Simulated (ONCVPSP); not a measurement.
Pseudopotential generation for K: ONCV, PBE, scalar-relativistic.

potassium (K), optimised norm-conserving Vanderbilt (ONCV), made with ONCVPSP 4.0.1 (PBE, scalar-relativistic). Core [Ne], reference 3s2 3p6 4s0.5 (charge +0.5). Waves: 3s+4s: rc 2.40 bohr, ncon 4, nbas 7, qcut 5.4 1/bohr, 2 projectors; 3p: rc 1.35 bohr, ncon 4, nbas 8, qcut 6.8 1/bohr, 1 projector; d scattering state at 0.43 Ha: rc 2.35 bohr, ncon 4, nbas 7, qcut 4.5 1/bohr, 3 projectors, debl 3 Ha. Local part: polynomial inside 1.25 bohr (lpopt 5, dvloc0 -1 Ha). Core correction: polynomial model core, fcfact 0.3.

In the d channel the program set the typed energies aside and used 0.050, 3.050, 6.050 Ha.

All-electron outer shells of the reference configuration (PBE, scalar-relativistic, ld1.x):

| shell | level (eV) | outermost node (bohr) | outermost maximum (bohr) |
| --- | --- | --- | --- |
| 3s | -38.16 | 0.48 | 1.08 |
| 3p | -21.62 | 0.45 | 1.15 |
| 4s | -4.28 | 1.58 | 3.78 |

(1) Estimate the cutoffs (Ha) at which the residual kinetic energy of the hardest occupied pseudo-wave falls to 1 and 0.1 mHa per electron.

(2) Does the potential have ghost states?

(3) Which valence shell sets the plane-wave cutoff?

(4) Tests: 3s2 3p6 4s1; 3s2 3p6 4s0; 3s2 3p6 4s0 4p1; 3s2 3p6 3d1 4s0. Which has the largest error in its energy relative to the reference configuration, and how large is it?

Results:

(1) 11 Ha and 24 Ha. The cutoffs count occupied waves only; projector 2 of the d channel, the hardest unoccupied one, needs 41 Ha at the loose tolerance.

(2) No bound ghost flagged but for a GHOST(-) flag that falls on a real empty level of the atom; GHOST(+) flags only above 600 eV.

(3) 3p: 11 Ha for 1 mHa per electron, against 5 Ha for 3s.

(4) 3s2 3p6 4s0 4p1, with +2.1 meV (all-electron minus pseudo) on -0.09 eV.

Cost: the ONCVPSP run behind this took 4.7 s of wall time on one thread (processor not recorded).
